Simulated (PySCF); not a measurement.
Isomers of C2H3BrCuN (singlet state). Computed with PBE0-D3(BJ)/def2-SVP geometry optimisation, gas phase in PySCF. Energies are electronic, without zero-point or thermal terms, for one conformer each. No frequencies were run at this level. Point groups hold within 0.08 Å.

Problem. Order them by energy at this level, lowest first, and give relative energies in kcal/mol.
A. Cu(NCMe)Br, `CC#[N]->[Cu][Br]`
B. Cu(CNMe)Br (`C[N+]#[C-]->[Cu][Br]`)

Solution. A (0.0), B (12.2).

```csv
SMILES,E (Eh),E rel (kcal/mol),dipole (D),point group,"A, B, C (MHz)"
CC#[N]->[Cu][Br],-4346.18092,0.0,11.24,C3v,"155962, 597.7, 597.7"
C[N+]#[C-]->[Cu][Br],-4346.16144,12.2,10.39,C3v,"155948, 594.6, 594.6"
```

Problem. How do the relative energies change in single points at B3LYP/pcSseg-1 (pcSseg-2 on Cu) (no added dispersion term) on the same geometries?

Solution. 
| SMILES | PBE0-D3(BJ)/def2-SVP (kcal/mol) | B3LYP/pcSseg-1 (pcSseg-2 on Cu) (kcal/mol) | shift |
| --- | --- | --- | --- |
| CC#[N]->[Cu][Br] | 0.0 | 0.0 | 0.0 |
| C[N+]#[C-]->[Cu][Br] | 12.2 | 13.4 | +1.2 |

Each column counts from its own lowest isomer. The order is unchanged; the largest shift is 1.2 kcal/mol.

Wall times with 8 atoms in the input: B3LYP/pcSseg-1 Cu:pcSseg-2 NMR shielding (2 runs), 19 to 38 s each; PBE0-D3(BJ)/def2-SVP geometry optimisation (2 runs), 74 s to 2.5 min each. They ran on one thread of Arm Neoverse N1 or Intel Xeon Platinum 8488C. Each time covers all that its run computed. The hosts were shared with other jobs, which can slow a run.
